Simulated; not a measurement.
trans-[CrF2(en)2]+ (C₄H₁₆CrF₂N₄⁺). Total charge 1; quartet. Geometry PBE-D4/def2-SVP.

```xyz
27

C     0.515    2.733   -0.879
C     1.648    1.904   -1.472
C    -0.401   -2.484    1.475
C    -1.763   -2.152    0.879
Cr    0.000    0.000   -0.001
F    -0.323   -0.698   -1.671
F     0.322    0.697    1.670
N    -0.671    1.855   -0.724
N     1.878    0.733   -0.591
N     0.646   -1.909    0.594
N    -1.853   -0.680    0.719
H    -1.086    1.627   -1.642
H    -1.391    2.316   -0.151
H     0.304    3.621   -1.511
H     0.792    3.092    0.133
H     1.357    1.513   -2.468
H     2.562    2.522   -1.601
H     2.322    1.019    0.297
H     2.492    0.048   -1.052
H     0.715   -2.435   -0.292
H     1.565   -1.937    1.057
H    -0.285   -3.581    1.608
H    -0.291   -2.006    2.470
H    -1.857   -2.598   -0.133
H    -2.580   -2.560    1.510
H    -1.950   -0.213    1.635
H    -2.668   -0.427    0.142
```

Single mean-field runs in def2-TZVP are fitted with def2-universal-jkfit.

(1) Estimate the α-spin orbital energies around the gap (eV) with PBE-D4/def2-TZVP, r2SCAN-D4/def2-TZVP, PBE0-D4/def2-SVP, PBE0-D4/def2-TZVP, BHLYP-D4/def2-TZVP.

## Answers

(1) 
```json
{"orbital": "HOMO−9", "PBE-D4/def2-TZVP": "-11.89", "r2SCAN-D4/def2-TZVP": "-12.35", "PBE0-D4/def2-SVP": "-13.65", "PBE0-D4/def2-TZVP": "-13.66", "BHLYP-D4/def2-TZVP": "-15.52"}
{"orbital": "HOMO−8", "PBE-D4/def2-TZVP": "-11.84", "r2SCAN-D4/def2-TZVP": "-12.29", "PBE0-D4/def2-SVP": "-13.53", "PBE0-D4/def2-TZVP": "-13.63", "BHLYP-D4/def2-TZVP": "-15.13"}
{"orbital": "HOMO−7", "PBE-D4/def2-TZVP": "-11.81", "r2SCAN-D4/def2-TZVP": "-12.25", "PBE0-D4/def2-SVP": "-13.45", "PBE0-D4/def2-TZVP": "-13.55", "BHLYP-D4/def2-TZVP": "-15.12"}
{"orbital": "HOMO−6", "PBE-D4/def2-TZVP": "-11.53", "r2SCAN-D4/def2-TZVP": "-11.89", "PBE0-D4/def2-SVP": "-13.07", "PBE0-D4/def2-TZVP": "-13.26", "BHLYP-D4/def2-TZVP": "-15.01"}
{"orbital": "HOMO−5", "PBE-D4/def2-TZVP": "-11.47", "r2SCAN-D4/def2-TZVP": "-11.82", "PBE0-D4/def2-SVP": "-12.79", "PBE0-D4/def2-TZVP": "-13.23", "BHLYP-D4/def2-TZVP": "-15.00"}
{"orbital": "HOMO−4", "PBE-D4/def2-TZVP": "-10.75", "r2SCAN-D4/def2-TZVP": "-11.12", "PBE0-D4/def2-SVP": "-12.22", "PBE0-D4/def2-TZVP": "-12.42", "BHLYP-D4/def2-TZVP": "-14.81"}
{"orbital": "HOMO−3", "PBE-D4/def2-TZVP": "-10.69", "r2SCAN-D4/def2-TZVP": "-11.05", "PBE0-D4/def2-SVP": "-12.14", "PBE0-D4/def2-TZVP": "-12.31", "BHLYP-D4/def2-TZVP": "-14.01"}
{"orbital": "HOMO−2", "PBE-D4/def2-TZVP": "-9.10", "r2SCAN-D4/def2-TZVP": "-9.91", "PBE0-D4/def2-SVP": "-12.12", "PBE0-D4/def2-TZVP": "-11.98", "BHLYP-D4/def2-TZVP": "-13.86"}
{"orbital": "HOMO−1", "PBE-D4/def2-TZVP": "-8.01", "r2SCAN-D4/def2-TZVP": "-8.77", "PBE0-D4/def2-SVP": "-10.71", "PBE0-D4/def2-TZVP": "-10.75", "BHLYP-D4/def2-TZVP": "-13.45"}
{"orbital": "HOMO", "PBE-D4/def2-TZVP": "-7.95", "r2SCAN-D4/def2-TZVP": "-8.72", "PBE0-D4/def2-SVP": "-10.66", "PBE0-D4/def2-TZVP": "-10.71", "BHLYP-D4/def2-TZVP": "-13.41"}
{"orbital": "LUMO", "PBE-D4/def2-TZVP": "-5.67", "r2SCAN-D4/def2-TZVP": "-5.47", "PBE0-D4/def2-SVP": "-4.62", "PBE0-D4/def2-TZVP": "-4.51", "BHLYP-D4/def2-TZVP": "-2.97"}
{"orbital": "LUMO+1", "PBE-D4/def2-TZVP": "-4.76", "r2SCAN-D4/def2-TZVP": "-4.52", "PBE0-D4/def2-SVP": "-3.58", "PBE0-D4/def2-TZVP": "-3.59", "BHLYP-D4/def2-TZVP": "-2.92"}
{"orbital": "LUMO+2", "PBE-D4/def2-TZVP": "-4.25", "r2SCAN-D4/def2-TZVP": "-3.63", "PBE0-D4/def2-SVP": "-3.20", "PBE0-D4/def2-TZVP": "-3.39", "BHLYP-D4/def2-TZVP": "-2.08"}
{"orbital": "LUMO+3", "PBE-D4/def2-TZVP": "-3.58", "r2SCAN-D4/def2-TZVP": "-2.88", "PBE0-D4/def2-SVP": "-2.15", "PBE0-D4/def2-TZVP": "-2.71", "BHLYP-D4/def2-TZVP": "-1.94"}
{"orbital": "LUMO+4", "PBE-D4/def2-TZVP": "-3.24", "r2SCAN-D4/def2-TZVP": "-2.55", "PBE0-D4/def2-SVP": "-1.89", "PBE0-D4/def2-TZVP": "-2.37", "BHLYP-D4/def2-TZVP": "-1.72"}
{"orbital": "LUMO+5", "PBE-D4/def2-TZVP": "-2.75", "r2SCAN-D4/def2-TZVP": "-2.05", "PBE0-D4/def2-SVP": "-1.35", "PBE0-D4/def2-TZVP": "-1.84", "BHLYP-D4/def2-TZVP": "-1.16"}
{"orbital": "β HOMO", "PBE-D4/def2-TZVP": "-10.61", "r2SCAN-D4/def2-TZVP": "-10.96", "PBE0-D4/def2-SVP": "-12.03", "PBE0-D4/def2-TZVP": "-12.26", "BHLYP-D4/def2-TZVP": "-13.85"}
{"orbital": "β LUMO", "PBE-D4/def2-TZVP": "-6.00", "r2SCAN-D4/def2-TZVP": "-5.49", "PBE0-D4/def2-SVP": "-4.36", "PBE0-D4/def2-TZVP": "-4.34", "BHLYP-D4/def2-TZVP": "-2.99"}
```

Wall times with 27 atoms in the input: PBE0-D4/def2-TZVP single point, 3.4 s; BHLYP-D4/def2-TZVP single point, 4.8 s; PBE-D4/def2-TZVP single point, 5.5 s; PBE0-D4/def2-SVP single point, 5.5 s; r2SCAN-D4/def2-TZVP single point, 6 s. They ran on one NVIDIA H100 GPU, with 2 threads of AMD EPYC 7R13. Launch command: `dft run in.yaml --threads 2 --pin off --events-out ev --progress --plain --max-ram 22528MiB --backend cuda --devices 0, --max-vram 18GiB`. This isn't a like-for-like benchmark. The hosts and some GPUs were shared, so the times are rough. The program was a development build.
